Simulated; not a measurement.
All-electron atom: the copernicium ion Cn22+ in [Hg] 5f(5/2: 6, 7/2: 3) 6p(1/2: 1, 3/2: 0) (not the ground configuration). Calculated with a radial shooting solver on a logarithmic mesh with Libxc functionals: Dirac Kohn-Sham, BLYP, spin-unpolarised, spherical densities, finite nucleus; Fermi nuclear charge, rms radius 6.07 fm (estimated from 0.836 A^(1/3) + 0.57 fm).

Spin-orbit splittings of the eigenvalues, e(l+1/2) - e(l-1/2), with zeta = 2 splitting/(2l+1) and mean radii in bohr:

| shell | occ. | splitting (eV) | zeta (eV) | <r> j=l-1/2 | <r> j=l+1/2 |
|---|---|---|---|---|---|
| 2p | 6 | 10840 | 7229 | 0.03121 | 0.04461 |
| 3p | 6 | 2621 | 1747 | 0.09860 | 0.1224 |
| 3d | 10 | 448.0 | 179.2 | 0.1043 | 0.1108 |
| 4p | 6 | 748.4 | 498.9 | 0.2243 | 0.2676 |
| 4d | 10 | 121.2 | 48.46 | 0.2589 | 0.2703 |
| 4f | 14 | 35.75 | 10.22 | 0.2493 | 0.2546 |
| 5p | 6 | 220.7 | 147.2 | 0.4560 | 0.5356 |
| 5d | 10 | 32.72 | 13.09 | 0.5595 | 0.5812 |
| 5f | 9 | ? | ? | 0.6327 | 0.6431 |
| 6p | 1 | 69.19 | 46.13 | 0.8691 | 0.9944 |

Estimate the 5f splitting.

Answer. 7.910 eV (zeta = 2.260 eV).

The calculation behind this needed 0.25 s on one thread (processor not recorded).
